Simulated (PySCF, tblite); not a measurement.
Species: C4H5BCl2.
SMILES: `CCC#CB(Cl)Cl`

Jobs on this species (12 atoms, 68 electrons) with PySCF (density fitting) and tblite. Hardware of each: one thread of an Arm Neoverse N1 (shared host). The host was shared with other jobs, so the times are rough.

```csv
level and settings,work,basis functions,SCF cycles,wall time
KT3/pcSseg-2,shieldings,336,?,?
B3LYP/def2-SVPD,"10 singlets by full TDDFT, 4 Tamm–Dancoff triplets, polarisability, ΔSCF ions",194,14,4.4 min
"B3LYP/def2-SVPD, IEF-PCM tetrahydrofuran","6 singlets by full TDDFT, polarisability",194,14,42 s
GFN2-xTB,Hessian by finite differences,–,–,–
"PBE0-D3(BJ)/def2-SVP, grid level 1",geometry optimisation from a GFN2-xTB start shaken at random,131,56,97 s
"PBE0/pcSseg-1, IEF-PCM tetrahydrofuran","shieldings, charges and field gradients",158,13,32 s
PBE0/pcSseg-1,"shieldings, charges and field gradients",158,14,30 s
GFN2-xTB,L-BFGS relaxation,–,–,–
```

**Question.** Fill in the missing figures.

**Answer.** 
- KT3/pcSseg-2; shieldings: 1.9 min, 16 SCF cycles
